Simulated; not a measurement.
Results of a calculation; reference values are marked as such.
Cf I, 98 electrons, occupied as [Rn] 5f10 7s2 (the NIST ground configuration). Level of theory: Dirac Kohn-Sham, PBEsol, spin-unpolarised, spherical densities, point nucleus; open shells fill j = l - 1/2 first (a radial shooting solver on a logarithmic mesh with Libxc functionals).

Normalised radial functions P(r) = r R(r) (large component), r in bohr:

r           6p3/2    5f7/2
0.002559   0.0079   0.0000
0.003524   0.0137   0.0000
0.004853   0.0233   0.0000
0.006736   0.0390   0.0000
0.009277   0.0620   0.0001
0.01278    0.0934   0.0004
0.01759    0.1298   0.0013
0.02423    0.1592   0.0039
0.03337    0.1569   0.0111
0.04632    0.0888   0.0306
0.06379   -0.0504   0.0750
0.08784   -0.1951   0.1629
0.121     -0.1969   0.3017
0.1666     0.0327   0.4510
0.2313     0.2950   0.4909
0.3185     0.1818   0.2738
0.4386    -0.2710  -0.2032
0.604     -0.4403  -0.7152
0.8318     0.0391  -0.9633
1.155      0.6929  -0.8705
1.59       0.8825  -0.6104
2.19       0.6282  -0.3556
3.016      0.2847  -0.1793
4.153      0.0812  -0.0799
5.765      0.0122  -0.0290
7.939      0.0009  -0.0082
10.93      0.0000  -0.0016

6p3/2: eigenvalue -21.207 eV, 4 radial nodes at r = 0.0576, 0.161, 0.366, 0.817 bohr, <r> = 1.75 bohr, 90 % of the charge inside 2.55 bohr. 5f7/2: eigenvalue -3.080 eV, 1 radial node at r = 0.388 bohr, <r> = 1.24 bohr, 90 % of the charge inside 2.04 bohr.

The calculation behind this took 0.23 s of wall time on one thread (processor not recorded).
